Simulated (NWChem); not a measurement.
Species: C$_{2}$H$_{4}$O$_{3}$Si; SMILES C1(O[SiH2]O1)C=O

```xyz
10

O      0.0079    -2.7400     0.0000
C      0.3947    -1.6077     0.0000
C     -0.5262    -0.3960     0.0000
O     -0.2181     0.4469    -1.1016
Si     0.2111     1.6618     0.0000
O     -0.2181     0.4469     1.1016
H      1.4836    -1.3365     0.0000
H     -1.5824    -0.7201     0.0000
H     -0.6604     2.8659     0.0000
H      1.6458     2.0509     0.0000
```
Atoms are numbered in this order, from 1.

All runs use the structure optimised with PBE0/def2-SVP.

**Question.** Give the principal values of the shielding tensors (ppm) of O1, C2, C3, O4, Si5 from PBE0/pcSseg-1, GIAO (NWChem), with their diamagnetic and paramagnetic parts as GIAO splits them.

**Answer.** 
```csv
atom,σ11,σ22,σ33,isotropic,diamagnetic,paramagnetic
O1,-971.6,-458.2,355.3,-358.2,401.7,-759.8
C2,-107.0,-6.3,73.5,-13.3,248.9,-262.2
C3,59.0,84.7,86.4,76.7,246.4,-169.7
O4,144.4,254.6,302.3,233.8,393.1,-159.3
Si5,275.3,310.6,373.1,319.6,879.8,-560.1
```
